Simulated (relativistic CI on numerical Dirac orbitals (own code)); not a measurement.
Computed by Dirac-Coulomb-Breit CI, separate exchange-only KLI orbitals for each configuration, model QED (radiative potential, 1s self-energy scaled to tabulated hydrogen-like ionisation energies), unscaled Slater integrals (own radial code, finite nucleus).

Configuration list (outside the closed core [Xe] 4f14): 5d¹⁰6s², 5d¹⁰6s6p, 5d¹⁰6p², 5d¹⁰6s6d, 5d¹⁰5f², 5d¹⁰6s6f, 5d¹⁰6d², 5d¹⁰6s5f, 5d¹⁰5f6p, 5d¹⁰6s6g, 5d¹⁰6s7s, 5d⁹6s²5f, 5d¹⁰6p6d, 5d¹⁰6s7p, 5d⁹6s²6p, 5d¹⁰6f², 5d¹⁰5f6d, 5d¹⁰5g², 5d¹⁰6p6f, 5d¹⁰6s7d, 5d⁹6s²5g, 5d¹⁰6s8s, 5d¹⁰5g6p, 5d¹⁰6s5g, 5d¹⁰6s8p, 5d¹⁰6g², 5d¹⁰6p6g, 5d¹⁰6s8d, 5d¹⁰5f6f, 5d⁹6s²7s. Double excitations out of closed p, d and f shells are left out; levels of such configurations are missing from the list, as are those of other unlisted configurations, and high levels can miss mixing partners. These lack a partner that the ground configuration has and come out too high: 5d⁹6s²5f, 5d⁹6s²6p, 5d⁹6s²5g, 5d⁹6s²7s.

At this charge configurations can still be misplaced by up to about 7 % of their energy. Levels and lines within the n = 5 or 6 shells can be off by up to 10 % or somewhat more, and those that change n by about 2 %, since core polarisation is missing. Levels that differ in their count of f electrons can be misplaced by several ten thousand cm⁻¹, since the correlation energy of f electrons is missing or only estimated; rates across such gaps can be off by orders of magnitude.

Outline of the computed level scheme of Rn VII. Lowest level of each configuration: 5d¹⁰6s² ¹S0 at 0.0000 eV; 5d¹⁰6s6p ³P°0 at 11.6588 eV; 5d¹⁰6p² ³P0 at 29.0298 eV; 5d¹⁰6s5f ³F°2 at 36.6514 eV; 5d¹⁰6s6d ³D2 at 38.1085 eV; 5d¹⁰6s7s ³S1 at 42.7321 eV; 5d⁹6s²6p ³P°2 at 44.6223 eV; 5d¹⁰6s7p ³P°0 at 48.3392 eV; 5d¹⁰5f6p ³G3 at 50.5695 eV.

Some strong electric-dipole decays among the lowest 41 levels: 5d⁹6s²6p ¹P°1 → 5d¹⁰6s² ¹S0 (4.1e+10 s⁻¹); 5d¹⁰6s7s ¹S0 → 5d¹⁰6s6p ¹P°1 (2.7e+10 s⁻¹); 5d¹⁰6s6d ¹D2 → 5d¹⁰6s6p ¹P°1 (2.7e+10 s⁻¹); 5d¹⁰6s6d ³D2 → 5d¹⁰6s6p ³P°1 (2.0e+10 s⁻¹); 5d¹⁰6s6d ³D3 → 5d¹⁰6s6p ³P°2 (1.5e+10 s⁻¹); 5d¹⁰6s6d ³D1 → 5d¹⁰6s6p ³P°0 (1.3e+10 s⁻¹); 5d¹⁰6s7s ³S1 → 5d¹⁰6s6p ³P°2 (1.3e+10 s⁻¹); 5d¹⁰6s6d ³D2 → 5d¹⁰6s6p ³P°2 (1.2e+10 s⁻¹).

LS names give the leading component of a level, which can be under half, so a name can repeat, a term be missing and a line seem to break the LS rules.

Run time: the run behind this took 3.4 s of wall time on one thread of Intel Xeon Platinum 8559C (Emerald Rapids). The host was shared with other jobs, which can slow a run.
